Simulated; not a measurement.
Reactions of `C[SiH](C)[SiH2]F`.

Computed with an electronic-structure code on PBE0-D4/def2-TZVP structures; ΔE is electronic, products minus reactants. CBS: MP2 limit from def2 TZ/QZ plus the TZ coupled-cluster correction, frozen cores. This one scheme is used for every species. Elements past krypton have def2 core potentials. For Ge, Te outer-core shells are correlated without core-valence functions, which leaves a few kJ/mol of doubt a bond. Scalar relativity is left out up to krypton. Each species was taken in one conformer, which may not be the lowest.

(1) Order these by ΔE at CCSD(T)/CBS, lowest first. (Estimate.)
A. `C[SiH](C)[SiH2]F` + `OC[TeH]` → `OC[Te][SiH2]F` + `C[SiH2]C`
B. `C[SiH](C)[SiH2]F` + `B[N]([GeH3])CC` → `CC[N]([GeH3])[SiH](C)C` + `B[SiH2]F`
C. `C[SiH](C)[SiH2]F` + H₂ → `C[SiH](C)[SiH3]` + H–F
D. `C[SiH](C)[SiH2]F` + `O[SiH2]F` → `F[SiH2]O[SiH2]F` + `C[SiH2]C`
E. `C[SiH](C)[SiH2]F` + HCl → `C[SiH](Cl)[SiH2]F` + CH₄
F. `C[SiH](C)[SiH2]F` + `[SiH3][SiH2][NH][GeH3]` → `C[SiH](C)[N]([GeH3])[SiH2][SiH3]` + `F[SiH3]`

Largest T1 diagnostic: 0.012, for `B[N]([GeH3])CC`.

Results:

(1) D (-139.1 kJ/mol), E (-107.0 kJ/mol), F (-84.8 kJ/mol), A (-72.6 kJ/mol), C (+98.2 kJ/mol), B (+107.4 kJ/mol).

Wall-clock times of runs on species here: PBE0-D4/def2-TZVP vibrational analysis (16 runs), 0.15 s to 6.3 min each. They ran on 2 to 4 threads of various AMD EPYC, Arm Neoverse and Intel Xeon processors (where recorded), plus one NVIDIA H100 GPU for one of the runs. Some shared hosts and GPUs; development build.
